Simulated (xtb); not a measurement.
FSn, charge +1, triplet, at a GFN2-xTB geometry of the parent state (such geometries of metal compounds can be far from the true shape) (the spin is typed, not shown lowest); GFN2-xTB in xtb.

The xtb input:
```
$ xtb mol.xyz --gfn 2 --chrg 1 --uhf 2 --json

# file mol.xyz
2

Sn    -0.00000000    -0.00000000    -0.31245265
F      0.00000000     0.00000000     1.73584808
```

Q: What does xtb print? Leave out banner, timings and long lists.

A: 
```
   ID    Z sym.   atoms
    1   50 Sn     1
    2    9 F      2

           -------------------------------------------------
          |                Calculation Setup                |
           -------------------------------------------------

           -------------------------------------------------
          |                 G F N 2 - x T B                 |
           -------------------------------------------------

          ...................................................
          :                      SETUP                      :
          :.................................................:
          :  # basis functions                  14          :
          :  # atomic orbitals                  13          :
          :  # shells                            5          :
          :  # electrons                        10          :
          :  max. iterations                   250          :
          :  Hamiltonian                  GFN2-xTB          :
          :  restarted?                      false          :
          :  GBSA solvation                  false          :
          :  PC potential                    false          :
          :  electronic temp.          300.0000000     K    :
          :  accuracy                    1.0000000          :
          :  -> integral cutoff          0.2500000E+02      :
          :  -> integral neglect         0.1000000E-07      :
          :  -> SCF convergence          0.1000000E-05 Eh   :
          :  -> wf. convergence          0.1000000E-03 e    :
          :  Broyden damping             0.4000000          :
          :  net charge                          1          :
          :  unpaired electrons                  2          :
          ...................................................

 iter      E             dE          RMSdq      gap      omega  full diag
   1      4.2016709  0.420167E+01  0.135E+02    0.00       0.0  T
   2     -4.7890507 -0.899072E+01  0.889E+01    0.00       1.0  T
   3     -4.9796281 -0.190577E+00  0.571E+01    0.00       1.0  T
   4     -6.1689602 -0.118933E+01  0.144E+01    0.00       1.0  T
   5     -6.1586844  0.102758E-01  0.172E+01    0.00       1.0  T
   6     -6.1747545 -0.160701E-01  0.540E+00    0.00       1.0  T
   7     -6.1749999 -0.245325E-03  0.531E+00    0.00       1.0  T
   8     -6.1749993  0.555425E-06  0.656E+00    0.00       1.0  T
   9     -6.1745827  0.416607E-03  0.206E+00    0.00       1.0  T
[...]
         :: total energy              -6.174586406488 Eh    ::
[...]
         6        0.5000           -0.5972523             -16.2521 (HOMO)
         7        0.5000           -0.5972523             -16.2521 (LUMO)
         8                         -0.5587519             -15.2044
         9                         -0.5498656             -14.9626
        10                         -0.5498656             -14.9626
        11                         -0.5349693             -14.5573
        12                         -0.5349693             -14.5573
        13                         -0.2450843              -6.6691
      -------------------------------------------------------------
                  HL-Gap            0.0000000 Eh            0.0000 eV
             Fermi-level           -0.7549111 Eh          -20.5422 eV

     #   Z          covCN         q      C6AA      α(0)
     1  50 Sn       0.698     0.697   473.900    47.903
     2   9 F        0.698     0.303     7.152     3.158

 Mol. C6AA /au·bohr⁶  :        582.213967
 Mol. C8AA /au·bohr⁸  :      64290.180823
 Mol. α(0) /au        :         51.060366

Wiberg/Mayer (AO) data.
largest (>0.10) Wiberg bond orders for each atom

 ---------------------------------------------------------------------------
     #   Z sym  total        # sym  WBO       # sym  WBO       # sym  WBO
 ---------------------------------------------------------------------------
     1  50 Sn   0.645 --     2 F    0.645
     2   9 F    0.645 --     1 Sn   0.645
 ---------------------------------------------------------------------------

Topologies differ in total number of bonds
Writing topology from bond orders to xtbtopo.mol

molecular dipole:
                 x           y           z       tot (Debye)
 q only:        0.000       0.000       0.582
   full:       -0.000      -0.000       0.322       0.819
molecular quadrupole (traceless):
                xx          xy          yy          xz          yz          zz
 q only:       -1.751       0.000      -1.751       0.000       0.000       3.503
  q+dip:       -1.729       0.000      -1.729       0.000       0.000       3.458
   full:       -1.512       0.000      -1.512       0.000       0.000       3.025

           -------------------------------------------------
          | TOTAL ENERGY               -6.174586406488 Eh   |
          | GRADIENT NORM               0.059549503218 Eh/α |
          | HOMO-LUMO GAP               0.000000000002 eV   |
           -------------------------------------------------

normal termination of xtb
```
